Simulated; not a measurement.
Task: Neutral radon, 86 electrons, occupied as [Hg] 6p5 5f1 (not the ground configuration). Calculated with a radial shooting solver on a logarithmic mesh with Libxc functionals: Dirac Kohn-Sham, PBE, spin-unpolarised, spherical densities, finite nucleus; open shells are shared between the two j in proportion to 2j + 1; Fermi nuclear charge, rms radius 5.6915 fm. Some entries of the table are withheld. Estimate them.

| orbital | occ. | eigenvalue (hartree) | <r^2> (bohr^2) |
|---|---|---|---|
| 1s1/2 | 2 | -3614.768 | 0.0003154 |
| 2s1/2 | 2 | -657.8767 | 0.004698 |
| 2p1/2 | 2 | -633.3278 | 0.003278 |
| 2p3/2 | 4 | -532.2512 | 0.004452 |
| 3s1/2 | 2 | -161.5283 | 0.03039 |
| 3p1/2 | 2 | -150.3086 | 0.02747 |
| 3p3/2 | 4 | -127.4483 | 0.03371 |
| 3d3/2 | 4 | -109.1045 | 0.02553 |
| 3d5/2 | 6 | -104.3178 | 0.02721 |
| 4s1/2 | 2 | -38.71065 | 0.1436 |
| 4p1/2 | 2 | -33.74961 | (1) |
| 4p3/2 | 4 | -28.00378 | (2) |
| 4d3/2 | 4 | (3) | 0.1777 |
| 4d5/2 | 6 | (4) | 0.1875 |
| 4f5/2 | 6 | -8.35282 | 0.1937 |
| 4f7/2 | 8 | -8.09407 | 0.1992 |
| 5s1/2 | 2 | -7.65038 | 0.6632 |
| 5p1/2 | 2 | -5.85107 | 0.7406 |
| 5p3/2 | 4 | -4.65038 | 0.9017 |
| 5d3/2 | 4 | -2.06603 | 1.277 |
| 5d5/2 | 6 | -1.90336 | 1.363 |
| 6s1/2 | 2 | -1.05891 | 3.804 |
| 6p1/2 | 1.66667 | -0.62768 | 5.234 |
| 6p3/2 | 3.33333 | -0.48228 | 6.733 |
| 5f5/2 | 0.428571 | -0.01585 | 319.8 |
| 5f7/2 | 0.571429 | -0.01584 | 319.9 |

Result: 
(1) 4p1/2 <r^2> (bohr^2): 0.1446
(2) 4p3/2 <r^2> (bohr^2): 0.1742
(3) 4d3/2 eigenvalue (hartree): -19.94356
(4) 4d5/2 eigenvalue (hartree): -18.87291

Run time: the calculation behind this took 0.42 s of wall time on one thread (processor not recorded).
